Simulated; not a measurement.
`[F][Zn][CH2]Cl` + HCl → `[F][Zn][Cl]` + `CCl` at 600 K and 1 bar (ligand exchange at a Zn–C bond).

Isolated molecules relaxed with PBE0-D4/def2-TZVP; ΔE leaves out vibrations. CBS: MP2 limit from def2 TZ/QZ plus the TZ coupled-cluster correction, frozen cores. This one scheme is used for every species. Scalar relativity is left out up to krypton. One conformer a species, not always the lowest.

| species | CCSD(T)/CBS energy (Eh) | H − E (kJ/mol) | S (J/(mol·K)) |
| --- | --- | --- | --- |
| `[F][Zn][CH2]Cl` | -2377.23406 | 121.2 | 384.9 |
| HCl | -460.38127 | 35.4 | 207.2 |
| `[F][Zn][Cl]` | -2338.03728 | 39.0 | 311.0 |
| `CCl` | -499.63220 | 125.0 | 268.9 |

H − E and S are ideal-gas, rigid-rotor, harmonic terms from PBE0-D4/def2-TZVP, for one conformer and one mirror image of each species. 1 Eh = 2625.50 kJ/mol, R = 8.31446 J/(mol·K).

Problem. By hand: ΔE, ΔH, ΔS and ΔG.

Solution. ΔE = (-2338.03728) + (-499.63220) − (-2377.23406) − (-460.38127) = -0.05415 Eh = -142.2 kJ/mol. Δ(H − E) = 39.0 + 125.0 − 121.2 − 35.4 = 7.4, so ΔH = -134.8 kJ/mol. ΔS = 311.0 + 268.9 − 384.9 − 207.2 = -12.2 J/(mol·K). ΔG = -134.8 − 600 × (-12.2)/1000 = -127.5 kJ/mol.

Problem. By hand: the equilibrium constant, and the temperature at which ΔG would vanish if ΔH and ΔS stayed fixed.

Solution. log₁₀ K = −ΔG/(RT ln 10) = 11.1. ΔG = 0 at ΔH/ΔS = 11049 K, far beyond where these terms or the molecules hold.

The number of gas molecules stays the same, so ΔS is small and ΔH decides. A doubt of 5 kJ/mol in ΔE shifts log₁₀ K by 0.4 here. Other conformers and mirror images would add mixing entropy, several J/(mol·K) or more a flexible species. These are equilibria of isolated gas molecules and say nothing of rates. Largest T1 diagnostic: 0.016 (customary marks: 0.02 for closed shells, 0.045 for open ones).

Wall-clock times of runs on species here (2 to 6 atoms): PBE0-D4/def2-TZVP relaxation (4 runs), 0.65 to 14 s each; PBE0-D4/def2-TZVP vibrational analysis (4 runs), 1.5 to 62 s each. They ran on 2 to 4 threads of Arm Neoverse V1 (where recorded). Some hosts were shared, and the program was a development build.
